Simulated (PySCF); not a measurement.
Here is a job for PySCF.
```python
from pyscf import gto, scf, dft

mol = gto.M(
    atom='''
Ge   -1.17547558    0.12031447   -0.01616232
Ge    1.17547558   -0.12031447    0.01616232
H    -1.83910444   -0.70892524   -1.07255537
H    -1.62122062    1.52722241   -0.27292961
H    -1.82715328   -0.27710333    1.27278427
H     1.62480881   -1.45976226    0.51414555
H     1.85937790    0.88294663    0.89351790
H     1.80329164    0.03562178   -1.33496274
''',
    basis='6-31g',
    verbose=4,
)

mf = dft.RKS(mol)
mf.xc = 'tpss'
mf.kernel()
```

Task: What HOMO-LUMO gap does TPSS/6-31G (PySCF) give?

Result: 7.52 eV

Task: Estimate the total energy that TPSS/6-31G returns for this input.

Result: -4156.811467 Ha

Task: Estimate the HOMO energy that TPSS/6-31G returns for this input.

Result: -7.65 eV

Task: What is the computed nuclear repulsion energy (TPSS/6-31G)?

Result: 330.7972 Eh

Task: Estimate the Mulliken (on the basis functions themselves) charges in atom order that TPSS/6-31G returns for this input.

Result: Ge1 0.15, Ge2 0.15, H3 -0.05, H4 -0.05, H5 -0.05, H6 -0.05, H7 -0.05, H8 -0.05

Task: Give the dipole moment at the level TPSS/6-31G.

Result: 0.00 D
